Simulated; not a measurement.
Reactions of `[NH2][GaH][Br]`.

Gas-phase electronic energies from the program, PBE0-D4/def2-TZVP geometries. CBS: MP2 limit from def2 TZ/QZ plus the TZ coupled-cluster correction, frozen cores. This one scheme is used for every species. Functionals use def2-TZVPP. def2 core potentials past Kr. For Br, Ga, In, Se outer-core shells are correlated without core-valence functions, which leaves a few kJ/mol of doubt a bond. Scalar relativity is left out up to krypton. One conformer a species, not always the lowest. Close contacts that the SMILES don't draw, and that count in the energies: Ga···F 2.17 Å in `FC([SiH3])[O][GaH][Br]`.

| reaction | ωB97M-V (eV) |
| --- | --- |
| `[NH2][GaH][Br]` + `N=CCF` → `N=C[CH2][GaH][NH2]` + `FBr` | 3.09 |
| `[NH2][GaH][Br]` + `[AlH2][SeH]` → `[NH2][GaH][SeH]` + `[AlH2][Br]` | -0.09 |
| `[NH2][GaH][Br]` + `CC(F)OC(F)F` → `CC(F)[O][GaH][NH2]` + `FC(F)Br` | 1.15 |
| `[NH2][GaH][Br]` + `N#COC(F)[SiH3]` → `FC([SiH3])[O][GaH][Br]` + `N#CN` | -0.75 |
| `[NH2][GaH][Br]` + `B[SiH2]C` → `[NH2][GaH2]` + `B[SiH2]CBr` | 2.06 |
| `[NH2][GaH][Br]` + `[Cl][In]([Cl])[Br]` → `[Br][GaH][Br]` + `[NH2][In]([Cl])[Cl]` | 0.34 |
| `[NH2][GaH][Br]` + `BO[SiH2]Br` → `[NH2][Ga]([Br])[Br]` + `BO[SiH3]` | -0.20 |
| 2 `[NH2][GaH][Br]` → `[NH2][GaH][NH2]` + `[Br][GaH][Br]` | 0.22 |
| `[NH2][GaH][Br]` + `C[N](C)[In]([NH2])[NH2]` → `C[N](C)[GaH][Br]` + `[NH2][In]([NH2])[NH2]` | -0.08 |
| `[NH2][GaH][Br]` + `CCB(O)S` → `[OH][GaH][Br]` + `CCB(N)S` | -0.07 |

**Question.** Give the CCSD(T)/CBS values in the same order. (Best estimate.)

**Answer.** The calculation gave: 3.08, -0.11, 1.10, -0.69, 2.06, 0.36, -0.22, 0.21, -0.09, -0.05 eV.

Largest T1 diagnostic: 0.014, for `[NH2][GaH2]`.

Wall times of runs on species here (2 to 16 atoms): PBE0-D4/def2-TZVPP single point (29 runs), 0.45 to 13 s each on 2 to 4 threads, plus one NVIDIA H100 GPU for 5 of the runs; PBE0-D4/def2-TZVP vibrational analysis (24 runs), 7 s to 3.4 min each on 2 to 4 threads, plus one NVIDIA H100 GPU for 3 of the runs. They ran on various AMD EPYC, Arm Neoverse and Intel Xeon processors (where recorded). Some hosts and some GPUs were shared, so the times are rough. The program was a development build.
